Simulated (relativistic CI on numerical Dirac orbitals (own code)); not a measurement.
# Sg42+: computed level list

Calculated at this level of theory: Dirac-Coulomb-Breit CI, separate exchange-only KLI orbitals for each configuration, a model potential for QED, unscaled Slater integrals (own radial code, finite nucleus).

Configuration list (outside the closed core [Kr] 4d10): 4f¹⁴5s²5p², 4f¹⁴5s5p³, 4f¹⁴5s²5p5d, 4f¹⁴5p⁴, 4f¹⁴5s²5d², 4f¹⁴5s²5p5f, 4f¹⁴5s5p²5d, 4f¹⁴5s²5p5g, 4f¹⁴5s²5f², 4f¹⁴5s5p²5f, 4f¹⁴5p²5d², 4f¹²5s²5p⁴, 4f¹⁴5s²5d5f, 4f¹⁴5s5p²5g, 4f¹⁴5p³5d, 4f¹⁴5s5p5d². Levels of other configurations are missing.

| No. | Configuration | Term | J | E (eV) | % | Next component (%) | Landé g |
| --- | --- | --- | --- | --- | --- | --- | --- |
| 41 | 5s5p²(3P)<2P>5d | ³F | 2 | 619.055 | 64 | 13 ³P | 0.933 |
| 42 | 5s5p²(3P)<4P>5d | ³D | 3 | 621.012 | 31 | 17 ¹F | 1.257 |
| 43 | 5s5p²(1D)<2D>5d | ³P | 1 | 621.850 | 21 | 17 ⁵P | 1.364 |
| 44 | 5s5p²(1D)<2D>5d | ³D | 2 | 622.433 | 31 | 22 ³P | 1.375 |
| 45 | 5s5p²(3P)<2P>5d | ³D | 1 | 624.101 | 38 | 19 ⁵P | 1.152 |
| 46 | 5s5p²(1D)<2D>5d | ³G | 3 | 624.741 | 40 | 23 ³F | 0.981 |
| 47 | 5s5p²(1D)<2D>5d | ³D | 1 | 633.313 | 46 | 21 ³P | 0.966 |
| 48 | 5s5p²(3P)<4P>5d | ⁵D | 4 | 633.374 | 47 | 34 ⁵F | 1.389 |
| 49 | 5s5p²(1D)<2D>5d | ³P | 0 | 636.661 | 75 | 16 ¹S |  |
| 50 | 5s5p²(3P)<2P>5d | ³F | 2 | 636.784 | 33 | 22 ¹D | 0.990 |
| 51 | 5s5p²(1D)<2D>5d | ³G | 5 | 642.386 | 61 | 38 ⁵F | 1.271 |
| 52 | 5s5p²(3P)<4P>5d | ³P | 2 | 642.803 | 36 | 17 ⁵P | 1.381 |
| 53 | 5s5p²(3P)<4P>5d | ³F | 3 | 647.948 | 43 | 15 ⁵P | 1.256 |
| 54 | 5s5p²(1D)<2D>5d | ³D | 3 | 651.767 | 59 | 12 ¹F | 1.289 |
| 55 | 5s5p²(3P)<4P>5d | ³P | 1 | 651.966 | 38 | 32 ³D | 1.144 |
| 56 | 5s5p³(2P°) | ³P° | 2 | 652.417 | 50 | 18 ⁵S° | 1.461 |
| 57 | 5s5p²(1S)<2S>5f | ³F° | 2 | 652.894 | 44 | 34 ⁵G° | 0.643 |
| 58 | 5s5p²(1D)<2D>5d | ¹G | 4 | 653.152 | 45 | 35 ³F | 1.141 |
| 59 | 5s5p²(1S)<2S>5f | ³F° | 3 | 653.184 | 29 | 15 ⁵G° | 1.066 |
| 60 | 5s5p²(1D)<2D>5d | ¹D | 2 | 653.743 | 35 | 20 ³D | 1.114 |
| 61 | 5s5p²(3P)<2P>5d | ³D | 3 | 657.151 | 43 | 26 ³F | 1.256 |
| 62 | 5s5p²(3P)<2P>5d | ³F | 4 | 659.238 | 59 | 28 ³G | 1.190 |
| 63 | 5s5p²(3P)<4P>5d | ³D | 1 | 659.558 | 40 | 30 ¹P | 0.907 |
| 64 | 5s5p²(1S)<2S>5f | ³F° | 4 | 662.498 | 38 | 18 ⁵D° | 1.258 |
| 65 | 5s5p³(2P°) | ¹P° | 1 | 664.719 | 36 | 24 ³D° | 1.187 |
| 66 | 5s5p²(3P)<4P>5d | ³P | 0 | 665.125 | 50 | 41 ¹S |  |
| 67 | 5s5p²(1D)<2D>5d | ³S | 1 | 665.222 | 29 | 29 ³P | 1.366 |
| 68 | 5s5p²(3P)<4P>5f | ³G° | 3 | 665.864 | 25 | 24 ³F° | 1.012 |
| 69 | 5s5p²(3P)<2P>5d | ³D | 2 | 666.234 | 45 | 24 ¹D | 1.166 |
| 70 | 5s5p²(1D)<2D>5d | ¹F | 3 | 667.046 | 45 | 30 ³F | 1.067 |

Energies count from the lowest computed level; ° marks odd parity. Percentages are summed over parent terms; the parents shown are those of the largest component, closed shells are left out there, and <> holds an intermediate term.

The mean weight of the leading LS term, summed over parents, in these 30 levels is 43 %, and that of the leading jj configuration (from the same eigenvectors) 95 %, so jj coupling describes them better and the LS labels are nominal.

At this charge energies of transitions that change n are usually good to better than 1 %, and those within a shell (Δn = 0) to a few per cent.

LS names give the leading component of a level, which can be under half, so a name can repeat, a term be missing and a line seem to break the LS rules.

Cost: the run behind this took 0.97 s of wall time on one thread (processor not recorded).
